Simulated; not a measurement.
Be3+, 1 electrons, occupied as 1s1 (the NIST ground configuration).

All-electron calculation, scalar-relativistic Kohn-Sham, exchange-only PBE, spin-unpolarised, spherical densities, finite nucleus; Fermi nuclear charge, rms radius 2.519 fm; without spin polarisation the odd electron is poorly described. Program: a radial shooting solver on a logarithmic mesh with Libxc functionals.

Energy parts (hartree):
| part | energy |
|---|---|
| total | -7.77109 |
| kinetic | 7.77438 |
| electron-nucleus | -15.77259 |
| Hartree | 1.22527 |
| exchange | -0.99815 |

Orbitals (lengths in bohr, moments of r in powers of bohr; r(max) is where P^2 peaks):
| orbital | occ. | eigenvalue (hartree) | r(max) |
|---|---|---|---|
| 1s | 1 | -6.80748 | 0.2513 |

The highest occupied level is 1s at -185.24 eV. For comparison, the ionisation energy in NIST's Atomic Spectra Database is 217.72 eV (theoretical). In exact Kohn-Sham theory the highest level is minus the ionisation energy, but local and semilocal functionals leave it too shallow, through self-interaction and a potential that decays too fast; potentials with the right tail come closer.

Run on one thread of a shared host, so times are rough (Arm Neoverse N1): 0.03 s of CPU time, 0.03 s wall, 17 iterations on 2189 mesh points.
